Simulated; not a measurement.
All-electron atom: Fe+ in [Ar] 3d6 4s1. Method: non-relativistic Kohn-Sham, TPSS, spin-polarised, spherical densities, point nucleus; open shells are filled with parallel spins first; meta-GGA in the generalised Kohn-Sham scheme; computed with a radial shooting solver on a logarithmic mesh with Libxc functionals.

Local quantities along the radius. ELF = 1/(1 + alpha^2) is the electron localisation function; alpha = (tau - tau_W)/tau_unif compares the Pauli kinetic energy density with that of the uniform gas (summed over spins).

r (bohr)	ELF	alpha
0.00291	1.000	0.01532
0.00379	1.000	0.01629
0.004974	1.000	0.01770
0.006529	1.000	0.01975
0.008502	0.999	0.02270
0.01116	0.999	0.02740
0.01465	0.999	0.03510
0.01907	0.998	0.04809
0.02503	0.995	0.07345
0.03286	0.984	0.1272
0.04279	0.942	0.2485
0.05616	0.763	0.5578
0.07372	0.411	1.196
0.09599	0.276	1.620
0.126	0.451	1.103
0.1654	0.735	0.6004
0.2153	0.826	0.4590
0.2827	0.687	0.6751
0.371	0.233	1.815
0.4831	0.253	1.720
0.6341	0.682	0.6822
0.8323	0.789	0.5172
1.093	0.674	0.6952
1.423	0.390	1.250
1.867	0.212	1.927
2.451	0.269	1.647
3.192	0.411	1.198
4.189	0.441	1.125
5.499	0.294	1.548
7.16	0.068	3.693

On this mesh the ELF has minima near r = 0.096, 0.43, 1.9 bohr, which separate the shells, and maxima near 0.22 (0.83), 0.83 (0.79), 3.7 (0.45).

Self-consistent cycle (total energy in hartree, residual of the potential): 1: -1262.395797, 3e+00; 2: -1263.170783, 2e+00; 3: -1263.407556, 5e-01; 4: -1263.403390, 3e-01; 5: -1263.413262, 1e-01; 6: -1263.419081, 1e-03; 7: -1263.419073, 6e-03; 8: -1263.419081, 4e-04; 9: -1263.419081, 9e-05; 10: -1263.419081, 4e-05; 11: -1263.419081, 3e-06.

The run behind this took 0.17 s of wall time on one thread of Intel Xeon Platinum 8488C. The host was shared with other jobs.
